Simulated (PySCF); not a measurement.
Isomers C8H12:

A. SMILES C=C/C=C\C/C=C/C
B. `C=CC(=C)C1CCC1`
C. SMILES C1CCC1[C@@H]1[C@@H]2C[C@H]12

Spectrum 1. ¹H NMR (300 MHz, computed): δ 6.54 (m, 1H), 5.39 (m, 1H), 5.36 (m, 1H), 5.26 (m, 1H), 5.22 (m, 1H), 3.33 (m, 1H), 2.31 (m, 2H), 2.05 (m, 1H), 2.04 (m, 2H), 1.78 (m, 1H). ¹³C{¹H} NMR (computed): δ 160.3 (C), 146.0 (CH), 121.2 (CH2), 120.8 (CH2), 37.0 (CH), 28.6 (CH2), 18.0 (CH2).

Spectrum 2. ¹H NMR (300 MHz, computed): δ 2.12 (m, 1H), 2.08 (m, 2H), 1.96 (m, 1H), 1.88 (m, 1H), 1.81 (m, 1H), 1.74 (m, 2H), 1.67 (m, 2H), 1.38 (m, 1H), 1.01 (m, 1H). ¹³C{¹H} NMR (computed): δ 54.5 (CH), 28.1 (CH2), 26.9 (CH2), 25.6 (CH), 17.1 (CH2), 6.1 (CH).

Spectrum 3. ¹H NMR (300 MHz, computed): δ 7.03 (m, 1H), 6.22 (m, 1H), 5.82 (m, 1H), 5.58 (m, 1H), 5.52 (m, 1H), 5.51 (m, 1H), 5.44 (m, 1H), 3.00 (m, 2H), 1.83 (d, 3H). ¹³C{¹H} NMR (computed): δ 140.2 (CH), 139.5 (CH), 136.7 (CH), 136.5 (CH), 134.8 (CH), 124.4 (CH2), 37.9 (CH2), 22.1 (CH3).

[PySCF 2.14.0 with density-fitted response routines: structure optimised with GFN2-xTB; PBE0/pcSseg-1 with gauge-including orbitals; one computed conformer; no solvent; no relativistic terms; fast rotation and ring inversion assumed for equivalent nuclei]

Chemical shifts δ = σref − σ; TMS for ¹H (σref 31.72) and ¹³C (σref 186.93), all at this level. Where no couplings were computed, multiplicities follow the n + 1 count of equivalent neighbours, and m marks all less simple cases (inequivalent or close neighbours, rings, F or P nearby). Shifts are as computed. Against solution values, carbons near 30 ppm lie about +3 ppm off and those near 130 ppm about +5 ppm. Of 1211 compounds with measured shifts, 218 miss one by over three times the rms of a fit or turn the order of signals round; such compounds aren't used in these exercises.

**Question.** Which spectrum belongs to which compound?

**Answer.** 1–B, 2–C, 3–A.

- Spectrum 1 (B): 7 ¹³C signals; δC 160.3 is a fully substituted alkene carbon; δC 146.0 is an alkene CH.
- Spectrum 2 (C): 6 ¹³C signals; δC 54.5 is a three-membered-ring carbon; δC 28.1 is a three-membered-ring carbon.
- Spectrum 3 (A): 8 ¹³C signals; δC 140.2 is an alkene CH; δC 139.5 is an alkene CH.

Cost: 3 timed runs behind this (PBE0/pcSseg-1 NMR shielding; inputs of 20 atoms) took 28 to 39 s of wall time each, on one thread (processor not recorded).
